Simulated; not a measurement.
Reactions of BGaH₆OSi (`[OH][GaH][BH][SiH3]`).

Program: an electronic-structure code. Geometries: PBE0-D4/def2-TZVP. ΔE: electronic, gas phase. CBS: MP2 limit from def2 TZ/QZ plus the TZ coupled-cluster correction, frozen cores. This one scheme is used for every species, atoms too. For atomizations the MP2-based limit and the directly extrapolated one differ by several kJ/mol either way, and by 10 to 25 for some Ge, Se and Sn compounds, so smaller differences from it don't rank the levels. DFT in def2-TZVPP. No spin–orbit coupling; open shells (•) take unrestricted orbitals. Spin–orbit coupling would lower the free atoms: a little for B, O, Si; clearly for Ga. Elements past krypton have def2 core potentials. For Ga, Sb outer-core shells are correlated without core-valence functions, so the limit isn't a true one: a few kJ/mol of doubt a bond, and 10 to 20 or more in all where bonds break to atoms. Scalar relativity is left out up to krypton. Each species was taken in one conformer, which may not be the lowest.

```json
{"reaction": "`[OH][GaH][BH][SiH3]` + `[NH2][Zn][OH]` → `[OH][Zn][NH]B[SiH3]` + `[OH][GaH2]`", "revPBE-D4 (kcal/mol)": "-38.3", "ωB97M-V (kcal/mol)": "-40.5", "CCSD(T)/CBS(def2) (kcal/mol)": "-38.0"}
{"reaction": "`[OH][GaH][BH][SiH3]` + `[NH2][SbH2]` → `[SiH3][NH][SbH2]` + `[BH2][GaH][OH]`", "revPBE-D4 (kcal/mol)": "-10.5", "ωB97M-V (kcal/mol)": "-15.0", "CCSD(T)/CBS(def2) (kcal/mol)": "-14.7"}
{"reaction": "`[OH][GaH][BH][SiH3]` → B• + Ga• + 6 H• + O• + Si•", "revPBE-D4 (kcal/mol)": "693.8", "ωB97M-V (kcal/mol)": "707.7", "CCSD(T)/CBS(def2) (kcal/mol)": "710.6"}
{"reaction": "`[OH][GaH][BH][SiH3]` + H₂ → `[BH2][GaH][OH]` + SiH₄", "revPBE-D4 (kcal/mol)": "-2.5", "ωB97M-V (kcal/mol)": "-6.8", "CCSD(T)/CBS(def2) (kcal/mol)": "-5.7"}
{"reaction": "`[OH][GaH][BH][SiH3]` → `[BH2][GaH][OH]` + `[SiH2]`", "revPBE-D4 (kcal/mol)": "57.0", "ωB97M-V (kcal/mol)": "53.6", "CCSD(T)/CBS(def2) (kcal/mol)": "55.5"}
{"reaction": "`[OH][GaH][BH][SiH3]` + H₂S → `[SiH3]BS` + `[OH][GaH2]`", "revPBE-D4 (kcal/mol)": "-27.0", "ωB97M-V (kcal/mol)": "-26.8", "CCSD(T)/CBS(def2) (kcal/mol)": "-25.2"}
{"reaction": "`[OH][GaH][BH][SiH3]` + HCl → `[SiH3]BCl` + `[OH][GaH2]`", "revPBE-D4 (kcal/mol)": "-23.3", "ωB97M-V (kcal/mol)": "-24.8", "CCSD(T)/CBS(def2) (kcal/mol)": "-22.7"}
{"reaction": "`[OH][GaH][BH][SiH3]` + `CCN` → `CCN[SiH3]` + `[BH2][GaH][OH]`", "revPBE-D4 (kcal/mol)": "-8.5", "ωB97M-V (kcal/mol)": "-12.5", "CCSD(T)/CBS(def2) (kcal/mol)": "-11.7"}
```

Largest T1 diagnostic: 0.017, for `[OH][Zn][NH]B[SiH3]`.

Wall-clock times of runs on species here (2 to 13 atoms): revPBE-D4/def2-TZVPP single point (16 runs), 0.1 to 9.1 s each; PBE-D4/def2-TZVPP single point (16 runs), 0.1 to 9.5 s each; B97M-V/def2-TZVPP single point (16 runs), 0.15 to 21 s each; wB97M-V/def2-TZVPP single point (16 runs), 0.15 to 28 s each; PBE0-D4/def2-TZVP relaxation (16 runs), 0.15 s to 1.8 min each; PBE0-D4/def2-TZVP vibrational analysis (16 runs), 0.15 s to 5.6 min each. They ran on 2 to 4 threads of various AMD EPYC, Arm Neoverse and Intel Xeon processors (where recorded). Some hosts were shared, so the times are rough. The program was a development build.
